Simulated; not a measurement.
The numbers below are computed, except where a source is named.
Ra V, configuration [Hg] 6p3 7p1 (not the ground configuration). Level of theory: scalar-relativistic Kohn-Sham, MS2 meta-GGA, spin-polarised, spherical densities, finite nucleus; open shells are filled with parallel spins first (spin-orbit coupling, left out, can overturn this in heavy ions); meta-GGA in the generalised Kohn-Sham scheme; Fermi nuclear charge, rms radius 5.7211 fm (a radial shooting solver on a logarithmic mesh with Libxc functionals).

Normalised radial functions P(r) = r R(r), r in bohr:

r,6p down,6d up
0.0006673,0.0009,0.0000
0.0007768,0.0012,0.0000
0.0009116,0.0015,0.0000
0.00107,0.0020,0.0000
0.001255,0.0026,0.0000
0.001461,0.0033,0.0000
0.001715,0.0043,0.0000
0.002013,0.0055,0.0000
0.002343,0.0070,0.0001
0.00275,0.0091,0.0001
0.003227,0.0117,0.0002
0.003786,0.0150,0.0003
0.004408,0.0190,0.0004
0.005173,0.0242,0.0006
0.00607,0.0307,0.0009
0.007067,0.0384,0.0013
0.008293,0.0481,0.0020
0.009732,0.0596,0.0031
0.01142,0.0732,0.0046
0.0133,0.0877,0.0067
0.0156,0.1044,0.0099
0.01831,0.1216,0.0145
0.02132,0.1370,0.0206
0.02501,0.1501,0.0294
0.02935,0.1571,0.0411
0.03445,0.1543,0.0564
0.0401,0.1390,0.0743
0.04706,0.1064,0.0966
0.05523,0.0554,0.1211
0.06429,-0.0084,0.1440
0.07545,-0.0847,0.1637
0.08854,-0.1571,0.1729
0.1039,-0.2074,0.1645
0.121,-0.2161,0.1344
0.1419,-0.1700,0.0765
0.1666,-0.0658,-0.0057
0.1939,0.0696,-0.0958
0.2276,0.2112,-0.1835
0.267,0.3003,-0.2385
0.3134,0.2910,-0.2372
0.3648,0.1758,-0.1726
0.4281,-0.0330,-0.0436
0.5024,-0.2661,0.1213
0.5849,-0.4287,0.2714
0.6864,-0.4651,0.3767
0.8055,-0.3312,0.3898
0.9452,-0.0551,0.2944
1.1,0.2737,0.1132
1.291,0.5988,-0.1372
1.515,0.8134,-0.3987
1.764,0.8741,-0.6025
2.07,0.7945,-0.7169
2.429,0.6169,-0.7283
2.851,0.4095,-0.6393
3.319,0.2385,-0.4979
3.895,0.1126,-0.3345
4.571,0.0426,-0.1887
5.321,0.0135,-0.0907
6.244,0.0031,-0.0337
7.328,0.0005,-0.0096
8.599,0.0001,-0.0020
10.01,0.0000,-0.0003
11.75,0.0000,0.0000

6p down (empty): eigenvalue -51.843 eV, 4 radial nodes at r = 0.0631, 0.180, 0.419, 0.971 bohr, <r> = 1.90 bohr, 90 % of the charge inside 2.70 bohr. 6d up (empty): eigenvalue -32.988 eV, 3 radial nodes at r = 0.165, 0.447, 1.19 bohr, <r> = 2.52 bohr, 90 % of the charge inside 3.63 bohr.

The run behind this took 0.36 s of wall time on one thread of Arm Neoverse N1. The host was shared, so the time is rough.
